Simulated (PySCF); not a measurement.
The bridging unit E of a benzo-fused heterole is swapped. All species are isolated molecules in the gas phase. Strings in code marks are SMILES.

The adiabatic ionisation energy (no zero-point term) from two functionals at the same geometries (PBE0-D3(BJ)/def2-SVP), both in PySCF: PBE-D3(BJ)/def2-TZVP and PBE0-D3(BJ)/def2-TZVP. 

```csv
species,PBE-D3(BJ)/def2-TZVP (eV)
E = [GeH2] (`[CH]1=Cc2cccc[c]2[GeH2]1`),7.97
E = S(=O)(=O) (`O=S1(=O)C=Cc2ccccc21`),8.68
E = C(C)(C) (`CC1(C)C=Cc2ccccc21`),7.67
E = [Si](F)(F) (`c1cccc2c1C=C[Si]2(F)F`),8.39
```

### Question
What does PBE0-D3(BJ)/def2-TZVP give for each?

### Answer

- E = [GeH2] (`[CH]1=Cc2cccc[c]2[GeH2]1`): 8.03
- E = S(=O)(=O) (`O=S1(=O)C=Cc2ccccc21`): 8.86
- E = C(C)(C) (`CC1(C)C=Cc2ccccc21`): 7.72
- E = [Si](F)(F) (`c1cccc2c1C=C[Si]2(F)F`): 8.46
Over these rows, drawn at random from the members with no instability flagged (it was tested for open shells, ions and some series alone), PBE minus PBE0-D3(BJ): mean -0.09 eV, from -0.19 eV to -0.05 eV.
